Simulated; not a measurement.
`CC#[N+][BH-](C)C`. Charge 0, multiplicity 1.

Cartesian coordinates in Å:
```
C 0.765 0.820 2.887
C 0.411 0.605 1.505
N 0.131 0.444 0.409
B -0.254 0.198 -1.095
C 0.932 -0.695 -1.733
C -1.708 -0.507 -1.087
H -0.017 0.422 3.536
H 1.706 0.315 3.111
H 0.879 1.888 3.079
H -0.283 1.333 -1.544
H 1.918 -0.224 -1.668
H 1.005 -1.689 -1.275
H 0.725 -0.851 -2.796
H -2.036 -0.654 -2.121
H -1.695 -1.496 -0.614
H -2.481 0.090 -0.592
```

(1) List the harmonic frequencies (cm⁻¹, unscaled) at PBE0-D4/def2-TZVP. (Best estimate.)

(2) Is this a minimum?

(3) Give the ideal-gas thermochemistry at 298.15 K and 1 bar (rigid rotor, harmonic oscillator; point group Cs, symmetry number 1).

(4) Rotational constants (cm⁻¹)?

Answers

(1) The program gave: 26, 86, 109, 194, 220, 258, 299, 336, 458, 503, 523, 762, 763, 801, 914, 973, 998, 1027, 1047, 1048, 1100, 1131, 1304, 1314, 1400, 1457, 1457, 1463, 1464, 1473, 1479, 2413, 2450, 3017, 3019, 3068, 3083, 3086, 3100, 3103, 3151, 3152.

(2) Yes, all 42 modes are real.

(3) Zero-point energy 353.1 kJ/mol; H(298) − E = 378.8 kJ/mol; entropy 383.7 J/(mol·K), of which translation 164.0, rotation 114.4, vibration 105.3; G(298) − E = 264.4 kJ/mol. Modes under 100 cm⁻¹ are hindered rotations or soft bends, so the harmonic entropy is rough.

(4) 0.219, 0.05783, 0.04905.

Wall-clock times of runs on this molecule (16 atoms): PBE0-D4/def2-TZVP relaxation, 30 s; PBE0-D4/def2-TZVP vibrational analysis, 4.7 min. They ran on 4 threads of Arm Neoverse V2. The hosts were shared, so the times are rough. The program was a development build.
